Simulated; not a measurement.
`C=CB(N)CF` + `N[SiH2]F` → `C=CB(N)[SiH2]F` + `NCF`  (formal exchange of groups at a B–C bond)

Isolated molecules relaxed with PBE0-D4/def2-TZVP; ΔE leaves out vibrations. CCSD(T)/CBS adds triple-zeta CCSD(T) − MP2 to the extrapolated MP2 energy (def2 sets, frozen cores). Functionals use def2-TZVPP. B3LYP here is the variant with VWN-RPA as its local correlation; programs differ in this. One conformer a species, not always the lowest.

```csv
level,ΔE (kJ/mol)
B3LYP-D4,111.5
CCSD/def2-TZVPP,117.7
```

What does CCSD(T)/CBS give? (An estimate is asked.)

The calculation gave: +118.2 kJ/mol. The listed levels differ from it by -6.7, -0.5 kJ/mol.

Largest T1 diagnostic among the species: 0.013.

From PBE to PBE0 (25 % exact exchange), in def2-TZVPP and without D4, ΔE moves by +8.3 kJ/mol. In def2-TZVPP, CCSD(T) changes the Hartree–Fock value by −11.3 kJ/mol (the triples alone add −2.9 kJ/mol) and MP2 changes it by −4.8 kJ/mol.

CCSD(T)/CBS has its own doubt, a few kJ/mol and more with outer-core shells, so smaller differences from it don't rank the levels.

Wall times of runs on species here (7 to 13 atoms): PBE0-D4/def2-TZVPP single point (4 runs), 1.1 to 4.4 s each; CCSD(T)/def2-TZVPP single point (4 runs), 13 s to 18 min each. They ran on 2 to 4 threads of Arm Neoverse V1 or Arm Neoverse V2 (where recorded). Some hosts were shared, and the program was a development build.
